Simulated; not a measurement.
ClGeH$_{3}$N (`[NH2][GeH][Cl]`) radical. The species carries charge 0 and has multiplicity 2.

```xyz
6

N    -0.068    0.375    0.882
Ge   -0.118    0.032   -0.921
Cl    1.599   -1.247   -1.265
H    -0.825    0.941    1.242
H     0.815    0.715    1.237
H    -1.402   -0.816   -1.175
```

Task: List the harmonic frequencies (cm⁻¹, unscaled) at PBE0-D4/def2-TZVP. (An estimate is asked.)

Result: the program gave: 147, 243, 404, 523, 587, 635, 698, 864, 1567, 2007, 3554, 3657.

Task: Is this a minimum?

Result: Yes, all 12 modes are real.

Task: Give the ideal-gas thermochemistry at 298.15 K and 1 bar (rigid rotor, harmonic oscillator; point group C1, symmetry number 1).

Result: Zero-point energy 89.0 kJ/mol; H(298) − E = 104.6 kJ/mol; entropy 312.1 J/(mol·K), of which translation 169.1, rotation 106.3, vibration 30.9, electronic 5.8; G(298) − E = 11.5 kJ/mol.

Task: And at 400, 500, 600, 800 and 1000 K?

Result: 
| T (K) | H − E (kJ/mol) | S (J/mol/K) | G − E (kJ/mol) |
| --- | --- | --- | --- |
| 400 | 112.7 | 335.4 | -21.5 |
| 500 | 121.4 | 354.8 | -56.0 |
| 600 | 130.8 | 371.8 | -92.4 |
| 800 | 150.7 | 400.5 | -169.7 |
| 1000 | 171.9 | 424.1 | -252.2 |

Wall times of runs on this molecule (6 atoms): PBE0-D4/def2-TZVP relaxation, 46 s; PBE0-D4/def2-TZVP vibrational analysis, 2.9 min. They ran on 2 threads (processor not recorded). The program was a development build.
